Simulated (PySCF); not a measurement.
# Dipole moment and polarisability of `Cc1cccc(F)c1`

Compound: C₇H₇F.
Geometry (GFN2-xTB, Å), atoms numbered from 1 in this order:
```
atom  x, y, z in Å
C1     2.218   -0.114   -0.086
C2     0.723   -0.046   -0.044
C3    -0.044   -1.205   -0.073
C4    -1.425   -1.147   -0.014
C5    -2.073    0.073    0.077
C6    -1.301    1.219    0.109
F7    -1.914    2.420    0.200
C8     0.078    1.180    0.052
H9     2.551   -0.983   -0.649
H10    2.614   -0.196    0.926
H11    2.635    0.782   -0.539
H12    0.448   -2.164   -0.145
H13   -2.004   -2.058   -0.038
H14   -3.148    0.144    0.121
H15    0.638    2.102    0.080
```

Level: CAM-B3LYP/def2-SVPD (PySCF), static field, nuclei fixed, core orbitals frozen in the response. The polarisability tensor in these axes (au):

```
x   99.22 -1.49 -1.53
y   -1.49 87.61  2.06
z   -1.53  2.06 50.67
```

Q: What are the eigenvalues, a third of the trace, and Δα (Δα² = ½Σ(αi − αj)² over the three pairs)?

A: Principal values 50.51, 87.52 and 99.47 au; mean 79.17 au = 11.73 Å³ = 13.05 × 10⁻⁴⁰ C²·m²/J; Δα = 44.21 au (56 % of the mean).

Q: What is the dipole moment, and where does it point?

A: (1.22, -1.54, -0.09) D, 1.96 D in size, pointing from the negative to the positive side. Measured along this direction, the outermost atoms are F7 at the negative end and H9 at the positive end.

Q: In TDDFT the mean static polarisability is Σ f/ω² over all singlet excitations (ω in hartree). How much of it do the 8 lowest give? Their energies (eV) and oscillator strengths: 5.43, 0.0111; 6.16, 0.0101; 7.01, 0.0099; 7.01, 0.4699; 7.10, 0.7088; 7.34, 0.0026; 7.58, 0.0090; 7.72, 0.0152.

A: They add up to 18.45 au, 23.3 % of the 79.17 au; the largest single term is 10.41 au, from the state at 7.10 eV. Terms in order: 0.28, 0.20, 0.15, 7.07, 10.41, 0.04, 0.12, 0.19 au. Higher excitations give the rest. The strengths listed sum to 1.237.

Q: In a dilute gas of rigid molecules at 400 K, how does the orientational term μ²/3kT compare with the electronic polarisability?

A: In Gaussian units μ²/3kT = 23.27 Å³ against 11.73 Å³, a ratio of 1.98; the Debye molar polarisation (4π/3)N_A(α + μ²/3kT) is 88.3 cm³/mol, leaving out the vibrational part.

Q: Give the principal axes and the span of the nuclei along them.

A: Largest value along (0.99, -0.13, -0.04), where the nuclei span 5.82 Å; middle along (0.13, 0.99, 0.05), 4.47 Å; least along (0.03, -0.05, 1.00), 1.53 Å. The response follows the extents in order.

Q: Traceless (Buckingham) quadrupole moment about the centre of nuclear charge: eigenvalues?

A: -4.33, -3.55, 7.88 D·Å. The values depend on the origin, since the dipole doesn't vanish. The electronic extent ⟨r²⟩ about the same centre is 946 bohr², a root-mean-square distance of 2.14 Å for the 58 electrons.

Q: Molar refractivity from α?

A: Lorentz–Lorenz: R = (4π/3)N_A α = 2.5225 cm³/(mol·Å³) × 11.73 Å³ = 29.6 cm³/mol, in the limit of long wavelengths.

Isolated species at its GFN2-xTB geometry, gas phase.

Run time: the TDDFT CAM-B3LYP/def2-SVPD run behind this (15 atoms in its input) took 48 s of wall time on one thread (processor not recorded).
